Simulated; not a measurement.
The numbers below are computed, except where a source is named.
Task: These are the eigenvalues of the occupied orbitals of an atom or ion with whole-number occupations (eV). Code: a radial shooting solver on a logarithmic mesh with Libxc functionals. Model: scalar-relativistic Kohn-Sham, BLYP, spin-polarised, spherical densities, finite nucleus; Fermi nuclear charge, rms radius of each element as measured or else 0.836 A^(1/3) + 0.57 fm.

1s up: -153781.1
1s down: -153781.0
2s up: -30107.80
2s down: -30107.77
2p up: -23854.16
2p down: -23854.12
3s up: -7880.829
3s down: -7880.802
3p up: -6187.634
3p down: -6187.605
3d up: -4969.257
3d down: -4969.228
4s up: -2149.110
4s down: -2149.062
4p up: -1598.853
4p down: -1598.803
4d up: -1134.516
4d down: -1134.463
4f up: -674.0456
4f down: -673.9961
5s up: -518.8487
5s down: -518.7505
5p up: -340.6535
5p down: -340.5679
5d up: -179.3582
5d down: -179.2343
6s up: -91.9993
6s down: -91.3782
6p up: -50.4269
6p down: -49.7147
5f up: -32.9732
5f down: -32.6235
7s up: -20.0029
7s down: -19.8526

Which element is it, and in what charge state? The configuration may be excited. Open shells, if any, are filled with parallel spins first.

Result: Z = 103, lawrencium, charge +2: Lr2+ in [Hg] 5f14 6p5 7s2. The list shows which subshells hold electrons but not how many an open one holds; the 1s level, -5651.3 hartree, gives Z - s = 106.3 by -(Z - s)^2/2, which with screening and relativity narrows Z to a few neighbours, and the depths of the outer levels then fix element, charge and occupations together.

Run time: the calculation behind this took 0.51 s of wall time on one thread (processor not recorded).
